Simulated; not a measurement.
A set of 12 reactions (ligand exchange), with CCSD(T)/CBS values in kJ/mol:

```csv
reaction,ΔE
`[AlH2][SiH2][SiH]1C[SiH2]1` + H–F → `F[SiH2][SiH]1C[SiH2]1` + `[AlH3]`,-86.2
`C[O][In]([NH2])[NH2]` + `CNC` → `C[N](C)[In]([NH2])[NH2]` + CH₃OH,19.4
`OB1CS1` + `[NH2][GaH2]` → `[GaH2][NH]B1CS1` + H₂O,-3.4
`BrB1C[SiH2]1` + PH₃ → `PB1C[SiH2]1` + HBr,49.5
`C[Si@H](O)O[Si@@H](O)F` + PH₃ → `C[SiH](O)P` + `O[SiH](O)F`,118.7
`[SiH3][O][GeH3]` + `NC(Cl)=[Se]` → `[SiH3]NC(Cl)=[Se]` + `[OH][GeH3]`,53.0
`C[CH](C)[Mg][NH2]` + HCl → `[NH2][Mg][Cl]` + `CCC`,-245.7
`S[SiH2]S` + `C=N` → `C=N[SiH2]S` + H₂S,18.5
`[AlH2][N]([SiH3])[SiH3]` + `O[SiH2][AlH2]` → `[AlH2][O][SiH2][AlH2]` + `[SiH3]N[SiH3]`,-52.8
`[NH2][AlH][SiH3]` + HCl → `[NH2][AlH][Cl]` + SiH₄,-163.6
`[CH3][SnH2][SiH3]` + HCl → `[SiH3][SnH2][Cl]` + CH₄,-115.1
`OB1CS1` + NH₃ → `NB1CS1` + H₂O,-0.5
```

Calculated with an electronic-structure code (gas phase, PBE0-D4/def2-TZVP geometries, no zero-point term in ΔE). CCSD(T)/CBS is the MP2 limit (def2-TZVPP, def2-QZVPP) plus CCSD(T) − MP2 in def2-TZVPP, frozen cores. This one scheme is used for every species. DFT in def2-TZVPP. B3LYP here is the variant with VWN-RPA as its local correlation; programs differ in this. Elements past krypton have def2 core potentials. For Br, Ga, Ge, In, Mg, Se, Sn outer-core shells are correlated without core-valence functions, which leaves a few kJ/mol of doubt a bond. Scalar relativity is left out up to krypton. Each species was taken in one conformer, which may not be the lowest. Close contacts that the SMILES don't draw, and that count in the energies: H···Al 1.99 Å in `[AlH2][SiH2][SiH]1C[SiH2]1`.

Question: Give the mean, mean absolute and largest difference (level minus CCSD(T)/CBS, kJ/mol) for: r2SCAN-D4, PBE0-D4, B3LYP-D4, ωB97X-V, B2PLYP, PBE, PBE0, B3LYP, HF/def2-TZVPP, CCSD/def2-TZVPP, CCSD(T)/def2-TZVPP, MP2/def2-QZVPP, SCS-MP2/def2-QZVPP, HF/CBS(def2). (Estimate.)

Answer: Computed: 
| level | mean | mean absolute | largest |
| --- | --- | --- | --- |
| r2SCAN-D4 | -0.2 | 4.6 | -10.6 |
| PBE0-D4 | 1.5 | 5.8 | 19.5 |
| B3LYP-D4 | -1.5 | 4.7 | -11.7 |
| ωB97X-V | -0.9 | 4.4 | -10.8 |
| B2PLYP | -1.9 | 6.7 | -21.9 |
| PBE | 3.1 | 8.7 | -22.3 |
| PBE0 | 1.1 | 6.0 | -15.1 |
| B3LYP | -2.3 | 8.7 | -28.8 |
| HF/def2-TZVPP | -8.7 | 21.6 | -63.9 |
| CCSD/def2-TZVPP | 0.2 | 3.7 | -10.7 |
| CCSD(T)/def2-TZVPP | 1.5 | 2.1 | 6.8 |
| MP2/def2-QZVPP | -2.0 | 2.8 | -10.6 |
| SCS-MP2/def2-QZVPP | -2.7 | 5.1 | -19.6 |
| HF/CBS(def2) | -9.2 | 22.5 | -67.3 |

The largest T1 diagnostic in the set is 0.017, for `PB1C[SiH2]1` (customary mark 0.02).

CCSD(T)/CBS is a level of theory with its own doubt, and the functionals carry their triple-zeta basis error, so these figures describe this set and don't rank the functionals.

Wall-clock times of runs on species here (2 to 16 atoms): PBE0-D4/def2-TZVPP single point (43 runs), 0.15 to 10 s each on 2 to 4 threads, plus one NVIDIA H100 GPU for 2 of the runs; wB97X-V/def2-TZVPP single point (43 runs), 0.4 to 20 s each on 2 to 4 threads, plus one NVIDIA H100 GPU for 2 of the runs; PBE0-D4/def2-TZVP relaxation (43 runs), 0.6 s to 1.8 min each on 2 to 4 threads, plus one NVIDIA H100 GPU for 3 of the runs; PBE0-D4/def2-TZVP vibrational analysis (39 runs), 0.8 s to 4.9 min each on 2 to 4 threads, plus one NVIDIA H100 GPU for 2 of the runs. They ran on various AMD EPYC, Arm Neoverse and Intel Xeon processors (where recorded). Some hosts and some GPUs were shared with other jobs. The program was a development build.
